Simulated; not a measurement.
Start from `[NH2][Nb]([NH2])([NH2])=[S]` and change one atom or group to get `[NH2][Nb]([NH2])(=[S])[Cl]`.

PBE0-D4/def2-TZVP geometries, multiplicity 1. Each molecule was computed in one conformer, which needn't be the lowest.

Elements past krypton have def2 core potentials.

```csv
property,`[NH2][Nb]([NH2])([NH2])=[S]`
HOMO–LUMO gap (PBE/def2-TZVPP) / eV,3.96
HOMO–LUMO gap (ωB97M-V/def2-TZVPP) / eV,10.04
zero-point energy (PBE0-D4/def2-TZVP) / kJ/mol,203.0
size of the dipole moment (B3LYP/def2-TZVPP) / D,4.05
HOMO energy (B3LYP/def2-TZVPP) / eV,-6.79
HOMO–LUMO gap (B3LYP/def2-TZVPP) / eV,5.45
```

Q: What does the change do to each property? (Best estimate.)

A: Computed: 
| property | `[NH2][Nb]([NH2])(=[S])[Cl]` | shift |
| --- | --- | --- |
| HOMO–LUMO gap (PBE/def2-TZVPP) / eV | 3.76 | -0.20 |
| HOMO–LUMO gap (ωB97M-V/def2-TZVPP) / eV | 9.87 | -0.17 |
| zero-point energy (PBE0-D4/def2-TZVP) / kJ/mol | 140.4 | -62.6 |
| size of the dipole moment (B3LYP/def2-TZVPP) / D | 4.23 | 0.18 |
| HOMO energy (B3LYP/def2-TZVPP) / eV | -7.40 | -0.61 |
| HOMO–LUMO gap (B3LYP/def2-TZVPP) / eV | 5.27 | -0.18 |

With PBE0 the HOMO falls by 0.62 eV and the LUMO falls by 0.80 eV, so the gap narrows by about 0.18 eV. PBE moves the HOMO by -0.58 eV and ωB97M-V by -0.58 eV. The zero-point energy changes by -62.6 kJ/mol with -6 modes. Dipoles are sizes alone; their direction can turn.

Positive LUMOs are unbound, so they and the gaps depend on the basis.

B3LYP here is the variant with VWN-RPA as its local correlation; programs differ in this.

Wall-clock times of runs on species here (9 to 11 atoms): PBE0-D4/def2-TZVPP single point (2 runs), 2.3 to 4.6 s each; B97M-V/def2-TZVPP single point (2 runs), 4.8 to 14 s each; wB97M-V/def2-TZVPP single point (2 runs), 7.5 to 18 s each; PBE0-D4/def2-TZVP relaxation (2 runs), 15 to 25 s each; PBE0-D4/def2-TZVP vibrational analysis (2 runs), 85 s to 3.5 min each. They ran on 4 threads of Arm Neoverse V2 or Intel Xeon 6975P-C. The hosts were shared, so the times are rough. The program was a development build.
